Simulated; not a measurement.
Reactions of AlH$_{6}$NSSi, SMILES `[NH2][AlH][SiH2]S`.

Isolated molecules relaxed with PBE0-D4/def2-TZVP; ΔE leaves out vibrations. CBS: MP2 limit from def2 TZ/QZ plus the TZ coupled-cluster correction, frozen cores. This one scheme is used for every species. Functionals use def2-TZVPP. B3LYP here is the variant with VWN-RPA as its local correlation; programs differ in this. def2 core potentials past Kr. For Ga, Ge, Se, Te outer-core shells are correlated without core-valence functions, which leaves a few kJ/mol of doubt a bond. Scalar relativity is left out up to krypton. One conformer a species, not always the lowest. Close contacts that the SMILES don't draw, and that count in the energies: S···Ga 2.84 Å in `[CH3][GaH][SiH2]S`.

```json
{"reaction": "`[NH2][AlH][SiH2]S` + `OCS[SiH3]` → `OCS[SiH2]S` + `[NH2][AlH][SiH3]`", "CCSD(T)/CBS(def2) (kJ/mol)": "?"}
{"reaction": "`[NH2][AlH][SiH2]S` + `[CH3][GaH][GeH2][F]` → `[CH3][GaH][SiH2]S` + `[NH2][AlH][GeH2][F]`", "CCSD(T)/CBS(def2) (kJ/mol)": "-1"}
{"reaction": "`[NH2][AlH][SiH2]S` + H₂Se → `[NH2][AlH][SeH]` + `[SiH3]S`", "CCSD(T)/CBS(def2) (kJ/mol)": "-118"}
{"reaction": "`[NH2][AlH][SiH2]S` + H₂S → `S[SiH2]S` + `[NH2][AlH2]`", "CCSD(T)/CBS(def2) (kJ/mol)": "-53"}
{"reaction": "`[NH2][AlH][SiH2]S` + ethane → `CC[SiH2]S` + `[NH2][AlH2]`", "CCSD(T)/CBS(def2) (kJ/mol)": "?"}
{"reaction": "`[NH2][AlH][SiH2]S` + `O[SiH2][SiH3]` → `[SiH3][SiH2]O[SiH2]S` + `[NH2][AlH2]`", "CCSD(T)/CBS(def2) (kJ/mol)": "-115"}
{"reaction": "`[NH2][AlH][SiH2]S` + `[SiH3]S` → `[SiH3]S[SiH2]S` + `[NH2][AlH2]`", "CCSD(T)/CBS(def2) (kJ/mol)": "-63"}
{"reaction": "`[NH2][AlH][SiH2]S` + `NB(F)[TeH]` → `[NH2][AlH][SiH2][TeH]` + `NB(F)S`", "CCSD(T)/CBS(def2) (kJ/mol)": "-33"}
{"reaction": "`[NH2][AlH][SiH2]S` + HCl → `[NH2][AlH][Cl]` + `[SiH3]S`", "CCSD(T)/CBS(def2) (kJ/mol)": "?"}
{"reaction": "`[NH2][AlH][SiH2]S` + `O[SiH2][SiH3]` → `[NH2][AlH][O][SiH2][SiH3]` + `[SiH3]S`", "CCSD(T)/CBS(def2) (kJ/mol)": "-159"}
```

(1) Fill in the missing values. (An estimate is asked.)

Largest T1 diagnostic: 0.013, for `[NH2][AlH][SiH3]`.

Results:

(1) The calculation gave: `[NH2][AlH][SiH2]S` + `OCS[SiH3]` → `OCS[SiH2]S` + `[NH2][AlH][SiH3]`: -17.3 kJ/mol; `[NH2][AlH][SiH2]S` + ethane → `CC[SiH2]S` + `[NH2][AlH2]`: +10.0 kJ/mol; `[NH2][AlH][SiH2]S` + HCl → `[NH2][AlH][Cl]` + `[SiH3]S`: -163.4 kJ/mol.

Wall-clock times of runs on species here (2 to 13 atoms): PBE0-D4/def2-TZVPP single point (24 runs), 0.2 to 6 s each on 2 to 4 threads; PBE0-D4/def2-TZVP relaxation (24 runs), 0.6 to 74 s each on 2 to 4 threads; CCSD(T)/def2-TZVPP single point (24 runs), 0.25 s to 16 min each on 2 to 4 threads, plus one NVIDIA H100 GPU for 2 of the runs; PBE0-D4/def2-TZVP vibrational analysis (16 runs), 1.5 s to 3 min each on 2 to 4 threads. They ran on various AMD EPYC, Arm Neoverse and Intel Xeon processors (where recorded). Some hosts and some GPUs were shared with other jobs. The program was a development build.
